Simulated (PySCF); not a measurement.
**Dipole moment and polarisability of WCpCl(CO)3**

WCpCl(CO)3, C8H5ClO3W (singlet state).
Cartesian coordinates in Å at the PBE0-D3(BJ)/def2-SVP level; atoms count from 1:
```
atom  x, y, z in Å
W1     0.105    0.085   -0.615
C2    -0.836    0.537    1.436
C3     0.526    0.949    1.555
C4     1.333   -0.210    1.436
C5     0.499   -1.339    1.230
C6    -0.853   -0.881    1.238
H7    -1.708    1.182    1.535
H8     0.882    1.964    1.722
H9     2.422   -0.221    1.419
H10    0.834   -2.368    1.114
H11   -1.740   -1.509    1.161
Cl12   2.433    0.129   -1.494
C13    0.185    1.846   -1.594
O14    0.238    2.873   -2.096
C15   -1.744    0.226   -1.358
O16   -2.808    0.297   -1.785
C17    0.091   -1.346   -2.030
O18    0.085   -2.196   -2.796
```

Level: B3LYP/def2-SVPD (PySCF), static field, nuclei fixed, core orbitals frozen in the response. The polarisability tensor in these axes (au):

```
x   155.31  -0.20   1.61
y    -0.20 148.24  -0.92
z     1.61  -0.92 155.58
```

**Question.** Diagonalise the tensor; give its mean and Δα, where Δα² is half the sum of the squared differences of the eigenvalues.

**Answer.** Principal values 148.12, 153.86 and 157.14 au; mean 153.04 au = 22.68 Å³ = 25.23 × 10⁻⁴⁰ C²·m²/J; Δα = 7.90 au (5 % of the mean).

**Question.** What is the dipole moment, and where does it point?

**Answer.** (-2.06, -0.60, 5.17) D, 5.60 D in size, pointing from the negative to the positive side. Measured along this direction, the outermost atoms are O18, O14 and Cl12 at the negative end and H7 and H11 at the positive end.

**Question.** Give the principal axes and the span of the nuclei along them.

**Answer.** Largest value along (0.66, -0.09, 0.74), where the nuclei span 5.90 Å; middle along (0.75, 0.08, -0.66), 5.01 Å; least along (0.00, 0.99, 0.12), 5.12 Å. 

**Question.** What would n − 1 = 2πNα be for an ideal gas of these molecules at 273.15 K and 1 atm, electronic part alone?

**Answer.** N = p/kT = 2.6868 × 10¹⁹ cm⁻³, so n − 1 = 2π × N × 22.68 × 10⁻²⁴ cm³ = 3828 × 10⁻⁶ at long wavelengths, for an ideal gas.

**Question.** What depolarisation ratio follows for Rayleigh scattering of linearly polarised light, taking the static tensor?

**Answer.** ρ = 3Δα²/(45ᾱ² + 4Δα²) = 187.4/(1053983 + 249.8) = 0.000178.

**Question.** In TDDFT the mean static polarisability is Σ f/ω² over all singlet excitations (ω in hartree). How much of it do the 10 lowest give? Their energies (eV) and oscillator strengths: 2.56, 0.0004; 2.70, 0.0063; 3.57, 0.0007; 3.95, 0.0234; 4.23, 0.0002; 4.27, 0.0046; 4.39, 0.0024; 4.42, 0.0002; 4.57, 0.0253; 4.71, 0.0406.

**Answer.** They add up to 4.38 au, 2.9 % of the 153.04 au; the largest single term is 1.36 au, from the state at 4.71 eV. Terms in order: 0.05, 0.64, 0.04, 1.11, 0.01, 0.19, 0.09, 0.01, 0.90, 1.36 au. Higher excitations give the rest. The strengths listed sum to 0.104.

Geometry: PBE0-D3(BJ)/def2-SVP; no solvent, vibrations or thermal averaging. Atoms past krypton carry effective core potentials; spin–orbit coupling is left out.

Run time: the TDDFT B3LYP/def2-SVPD run behind this (18 atoms in its input) took 81 s of wall time on 2 threads of AMD EPYC 9R45, with a peak memory of 2.1 GiB. The host was shared with other jobs.
